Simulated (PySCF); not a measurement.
C4H3FN2O3.
Bonds: C1–O2, O2–C3, C3–O4 (double), C3–C5, C5–N6 (aromatic), N6–C7 (aromatic), C7–F8, C7–N9 (aromatic), N9–O10 (aromatic), C5–O10 (aromatic). Hydrogens: H11, H12, H13 on C1.

The geometry is computed with GFN2-xTB (gas phase).

**Question.** Give the optimised bond lengths and angles.

**Answer.** 
```json
{"bond": "C1–O2", "length (Å)": "1.426", "order": "single"}
{"bond": "O2–C3", "length (Å)": "1.320", "order": "single"}
{"bond": "C3=O4", "length (Å)": "1.200", "order": "double"}
{"bond": "C3–C5", "length (Å)": "1.493", "order": "single"}
{"bond": "C5–N6", "length (Å)": "1.303", "order": "aromatic"}
{"bond": "N6–C7", "length (Å)": "1.351", "order": "aromatic"}
{"bond": "C7–F8", "length (Å)": "1.300", "order": "single"}
{"bond": "C7–N9", "length (Å)": "1.307", "order": "aromatic"}
{"bond": "N9–O10", "length (Å)": "1.342", "order": "aromatic"}
{"bond": "C5–O10", "length (Å)": "1.335", "order": "aromatic"}
{"bond": "C1–H11, C1–H12, C1–H13", "length (Å)": "1.090", "order": "single"}
```

Bonds in one row agree within 0.01 Å and their mean is given. Orders are formal, as drawn. A selection of angles:
```json
{"angle": "O2–C1–H11", "degrees": "110.3"}
{"angle": "O2–C1–H13", "degrees": "106.0"}
{"angle": "H11–C1–H12", "degrees": "108.7"}
{"angle": "H11–C1–H13", "degrees": "110.8"}
{"angle": "C1–O2–C3", "degrees": "115.9"}
{"angle": "O2–C3–O4", "degrees": "126.1"}
{"angle": "O2–C3–C5", "degrees": "110.6"}
{"angle": "O4–C3–C5", "degrees": "123.2"}
{"angle": "C3–C5–N6", "degrees": "127.9"}
{"angle": "C3–C5–O10", "degrees": "120.0"}
{"angle": "N6–C5–O10", "degrees": "112.2"}
{"angle": "C5–N6–C7", "degrees": "102.0"}
{"angle": "N6–C7–F8", "degrees": "122.6"}
{"angle": "N6–C7–N9", "degrees": "114.2"}
{"angle": "F8–C7–N9", "degrees": "123.3"}
{"angle": "C7–N9–O10", "degrees": "104.2"}
{"angle": "C5–O10–N9", "degrees": "107.4"}
```

Dihedral angles: C1–O2–C3–O4 0° (synperiplanar); O2–C3–C5–N6 0° (synperiplanar).

Of the pairs four or more bonds apart, O4···H11 is among the closest relative to their van der Waals radii: 2.67 Å, 98 % of the sum of Bondi's values. O2 (ester single-bonded oxygen) is bent (angle 115.9°). N9 (pyridine-type nitrogen) is bent (angle 104.2°). The 10 heavy atoms lie in one plane (0.002 Å rms). The 4 C–O bonds span 1.200 Å (C3=O4, drawn double) to 1.426 Å (C1–O2, drawn single), a spread of 0.226 Å. The 5-membered ring C5–N6–C7–N9–O10 has internal angles of 102.0° to 114.2°; it is planar, 0.00 Å rms from its mean plane, widest ring torsion 0°. The 3 C–N bonds span 1.303 Å (C5–N6, aromatic) to 1.351 Å (N6–C7, aromatic), a spread of 0.048 Å.

Point group: Cs (every atom within 0.08 Å of its image). No frequency check. The numbers are those of one conformer.

The TDDFT CAM-B3LYP/def2-SVPD run behind this (13 atoms in its input) took 59 s (wall time) on one thread (processor not recorded).
